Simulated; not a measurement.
Ideal-gas functions of `N[Si]1(O)OB1Cl` at 800 K and 1 bar, from a frequency run at PBE0-D4/def2-TZVP.

Molar mass 123.38 g/mol, point group C1 (symmetry number 1), electronic degeneracy 1, moments of inertia 88.301, 432.369, 472.165 u Å². Harmonic wavenumbers (cm⁻¹, unscaled): 104, 203, 234, 243, 266, 331, 349, 379, 408, 437, 640, 796, 804, 913, 954, 1063, 1355, 1573, 3607, 3709, 3928.

Use S(trans) = R[1.5 ln M + 2.5 ln T − 1.1517]; rotational temperatures θ = 24.2544 K / I; S(rot) = R[ln(√π/σ · √(T³/θAθBθC)) + 1.5]; for each mode x = 1.438777 ν̃/T, S = R[x/(eˣ − 1) − ln(1 − e⁻ˣ)] and H = RT x/(eˣ − 1); 1 cm⁻¹ = 0.0119627 kJ/mol; R = 8.31446 J/(mol·K).

Task: By hand: the entropy, in J/(mol·K).

Result: Translation 189.4. Rotation: θ = 0.2747, 0.0561, 0.0514 K, giving 130.3. Vibration, mode by mode: 22.27, 16.74, 15.57, 15.26, 14.52, 12.75, 12.32, 11.66, 11.07, 10.53, 7.59, 6.01, 5.94, 5.07, 4.78, 4.09, 2.70, 1.98, 0.09, 0.08, 0.06, in all 181.1. Electronic 0.0. Sum 500.8 J/(mol·K).

Task: By hand: H − E and G − E in kJ/mol, counted from the electronic energy.

Result: Zero-point energy ½ × 22296 × 0.0119627 = 133.4; thermal vibration 70.3; translation, rotation and pV give 4 RT = 26.6. H − E = 230.3 kJ/mol, and G − E = 230.3 − 800 × 500.8/1000 = -170.3 kJ/mol.

Vibration gives 36 % of the entropy, 22.3 J/(mol·K) of it from the mode under 150 cm⁻¹: soft modes count most, and the harmonic formula is weakest for them. The sum counts one conformer and one mirror image; others add a mixing term.

Wall times of runs on this molecule (9 atoms): PBE0-D4/def2-TZVP relaxation, 56 s; PBE0-D4/def2-TZVP vibrational analysis, 3.1 min. They ran on 4 threads of Arm Neoverse V1. The hosts were shared, so the times are rough. The program was a development build.
